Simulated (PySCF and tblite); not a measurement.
Results of a calculation; reference values are marked as such.
C₆H₅FO, numbered as in [OH:1][c:2]1[cH:3][cH:4][cH:5][cH:6][c:7]1[F:8].

Conformers came from 90 starts (ETKDG and KDG, MMFF94s, GFN2-xTB); geometries are PBE0-D3(BJ)/def2-SVP. Weights use PBE0-D3(BJ)/def2-TZVP energies plus GFN2-xTB zero-point and thermal terms (modes under about 100 cm⁻¹ blended into free rotors). Symmetry numbers and mirror images are counted. Conformers within 4 kcal/mol (GFN2-xTB free energy) were kept, 5 at most. Codes: tblite and PySCF.

Rotational constants are equilibrium values for the commonest isotopes; dipoles come from the energy level named.

Torsions listed: H1–O1–C2–C3.

```tsv
conformer	shape	symmetry
1	180°	Cs
2	0°	Cs
```

Task: Give the rotational constants and dipole components, as needed to look for these species in a jet-cooled rotational spectrum.

Result: 
| conformer | A (MHz) | B (MHz) | C (MHz) | abs μa (D) | abs μb (D) | abs μc (D) | κ | Ic−Ia−Ib (u Å²) |
| --- | --- | --- | --- | --- | --- | --- | --- | --- |
| 1 | 3372 | 2233 | 1343 | 0.45 | 0.47 | 0.01 | -0.12 | 0.0 |
| 2 | 3309 | 2249 | 1339 | 1.67 | 1.89 | 0.01 | -0.08 | 0.0 |

The run behind this (13 atoms in its input) took 60 s on one thread of Arm Neoverse V2. The host was shared, so the time is rough.
